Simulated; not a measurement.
Computed with PBE0-D3(BJ)/def2-SVP. No frequencies were computed at this level.

Input:
```yaml
crystal:
  periodic: [false, false, false]
  atoms:
    - { symbol: C, position_ang: [2.770416, 1.162794, -0.339564] }
    - { symbol: C, position_ang: [3.174171, 0.0255, 0.28424] }
    - { symbol: S, position_ang: [1.851734, -0.984148, 0.717202] }
    - { symbol: C, position_ang: [0.716617, 0.151902, 0.041729] }
    - { symbol: C, position_ang: [-0.690068, -0.100269, 0.072616] }
    - { symbol: C, position_ang: [-1.328018, -1.192719, 0.597995] }
    - { symbol: C, position_ang: [-2.734213, -1.177467, 0.489007] }
    - { symbol: C, position_ang: [-3.247914, -0.079096, -0.122141] }
    - { symbol: Se, position_ang: [-1.932747, 1.115259, -0.653229] }
    - { symbol: C, position_ang: [1.372196, 1.236866, -0.478687] }
    - { symbol: H, position_ang: [3.446664, 1.922607, -0.68841] }
    - { symbol: H, position_ang: [4.171015, -0.289217, 0.520404] }
    - { symbol: H, position_ang: [-0.785206, -2.000979, 1.05949] }
    - { symbol: H, position_ang: [-3.349802, -1.978175, 0.86329] }
    - { symbol: H, position_ang: [-4.286189, 0.129716, -0.305986] }
    - { symbol: H, position_ang: [0.851345, 2.05743, -0.945278] }
basis:
  gaussian: { orbitals: def2-svp }
hamiltonian:
  xc: pbe0
  dispersion: d3bj
relax:
  max_steps: 150
```

Output:

```
Functional definition: PBE0
2171 factors; integrals over basis functions are off by at most 3.8e-4 eV
mean field evaluation 1: about -84522.0402 eV, gradient 7.8e1 eV
mean field evaluation 2: about -84502.4483 eV, gradient 1.2e2 eV
mean field evaluation 4: about -84538.8235 eV, gradient 1.1e1 eV
mean field evaluation 8: about -84539.1953 eV, gradient 2.9e-1 eV
mean field evaluation 16: about -84539.1955 eV, gradient 1.0e-4 eV
mean field -84539.19552236 eV, -3106.7581327220 hartree, gradient 3.6e-5 eV, S^2 0.000000; 0 other end points of the search recorded, 0 dependent functions left out
reference -84539.19555293 eV, -3106.7581338455 hartree; 52, 52 occupied and 140, 140 virtual orbitals, 2171 factors
relax step   1: F+E_penalty+E_count = -84539.73235579 eV  Δ(F+E_penalty+E_count) = +0.000e0 eV  max|allowed force component| = 6.434e-1 eV/Å  Δτ_max = 0.0000 Å  (31 SCF iters, accepted)
these checks for a lower state are left out or cut short: starts, cluster_reference, orbital_swaps, neighbouring_geometries, increment
2171 factors; integrals over basis functions are off by at most 3.8e-4 eV
mean field -84539.25183044 eV, -3106.7602020058 hartree, gradient 1.2e-5 eV, S^2 0.000000; 0 other end points of the search recorded, 0 dependent functions left out
reference -84539.25186124 eV, -3106.7602031375 hartree; 52, 52 occupied and 140, 140 virtual orbitals, 2171 factors
relax step   2: F+E_penalty+E_count = -84539.78615777 eV  Δ(F+E_penalty+E_count) = -5.380e-2 eV  max|allowed force component| = 2.540e-1 eV/Å  Δτ_max = 0.0415 Å  (34 SCF iters, accepted)
these checks for a lower state are left out or cut short: starts, cluster_reference, orbital_swaps, neighbouring_geometries, increment
2171 factors; integrals over basis functions are off by at most 3.8e-4 eV
mean field evaluation 32: about -84539.2559 eV, gradient 1.2e-5 eV
mean field -84539.25588283 eV, -3106.7603509282 hartree, gradient 1.2e-5 eV, S^2 0.000000; 0 other end points of the search recorded, 0 dependent functions left out
reference -84539.25591367 eV, -3106.7603520618 hartree; 52, 52 occupied and 140, 140 virtual orbitals, 2171 factors
relax step   3: F+E_penalty+E_count = -84539.79031783 eV  Δ(F+E_penalty+E_count) = -4.160e-3 eV  max|allowed force component| = 8.379e-2 eV/Å  Δτ_max = 0.0116 Å  (36 SCF iters, accepted)
these checks for a lower state are left out or cut short: starts, cluster_reference, orbital_swaps, neighbouring_geometries, increment
2171 factors; integrals over basis functions are off by at most 3.8e-4 eV
mean field -84539.25612828 eV, -3106.7603599486 hartree, gradient 1.2e-5 eV, S^2 0.000000; 0 other end points of the search recorded, 0 dependent functions left out
reference -84539.25615912 eV, -3106.7603610819 hartree; 52, 52 occupied and 140, 140 virtual orbitals, 2171 factors
relax step   4: F+E_penalty+E_count = -84539.79053357 eV  Δ(F+E_penalty+E_count) = -2.157e-4 eV  max|allowed force component| = 3.185e-2 eV/Å  Δτ_max = 0.0029 Å  (26 SCF iters, accepted)
these checks for a lower state are left out or cut short: starts, cluster_reference, orbital_swaps, neighbouring_geometries, increment
2171 factors; integrals over basis functions are off by at most 3.8e-4 eV
mean field -84539.25618360 eV, -3106.7603619813 hartree, gradient 1.3e-5 eV, S^2 0.000000; 0 other end points of the search recorded, 0 dependent functions left out
reference -84539.25621443 eV, -3106.7603631145 hartree; 52, 52 occupied and 140, 140 virtual orbitals, 2171 factors
relax step   5: F+E_penalty+E_count = -84539.79061086 eV  Δ(F+E_penalty+E_count) = -7.729e-5 eV  max|allowed force component| = 2.472e-3 eV/Å  Δτ_max = 0.0021 Å  (27 SCF iters, accepted)
2171 factors; integrals over basis functions are off by at most 3.8e-4 eV
mean field evaluation 64: about -84539.2562 eV, gradient 3.8e-5 eV
mean field -84539.25618360 eV, -3106.7603619813 hartree, gradient 1.3e-5 eV, S^2 0.000000; 1 other end points of the search recorded, 0 dependent functions left out
reference -84539.25621443 eV, -3106.7603631144 hartree; 52, 52 occupied and 140, 140 virtual orbitals, 2171 factors
Total energy: -84539.79064170 eV, -3106.7800029542 hartree
Atom 0 at     2.796825     1.173641    -0.343330 Å, force    -0.001795     0.000119    -0.000323 eV/Å
Atom 1 at     3.196427     0.024189     0.286294 Å, force     0.000385     0.001246    -0.000407 eV/Å
Atom 2 at     1.859581    -0.966319     0.708269 Å, force    -0.001701    -0.001271     0.000471 eV/Å
Atom 3 at     0.723013     0.162147     0.036751 Å, force     0.001202     0.000576    -0.000615 eV/Å
Atom 4 at    -0.697554    -0.109426     0.076688 Å, force    -0.002222     0.001419    -0.001084 eV/Å
Atom 5 at    -1.342608    -1.204846     0.603353 Å, force    -0.000559     0.001587    -0.000504 eV/Å
Atom 6 at    -2.761453    -1.189733     0.493497 Å, force     0.000166    -0.000687     0.000110 eV/Å
Atom 7 at    -3.276589    -0.084250    -0.121960 Å, force    -0.002472    -0.000395     0.000034 eV/Å
Atom 8 at    -1.943178     1.092541    -0.641805 Å, force     0.002388    -0.000407     0.000495 eV/Å
Atom 9 at     1.387366     1.253354    -0.486097 Å, force     0.001642     0.000120     0.000465 eV/Å
Atom 10 at     3.490258     1.938955    -0.693763 Å, force    -0.000147    -0.000973     0.000687 eV/Å
Atom 11 at     4.208767    -0.297024     0.526934 Å, force     0.001568     0.000699    -0.000407 eV/Å
Atom 12 at    -0.795540    -2.026162     1.072286 Å, force     0.000016    -0.000716     0.000644 eV/Å
Atom 13 at    -3.391294    -1.997677     0.871008 Å, force     0.000228    -0.001093     0.000370 eV/Å
Atom 14 at    -4.324803     0.140706    -0.315085 Å, force     0.001434     0.000578    -0.000006 eV/Å
Atom 15 at     0.870784     2.089908    -0.960362 Å, force    -0.000132    -0.000800     0.000070 eV/Å
Dipole moment:     0.012908     0.032289    -0.015951 e Å
```

Cost: roughly 2.4 core-minutes.
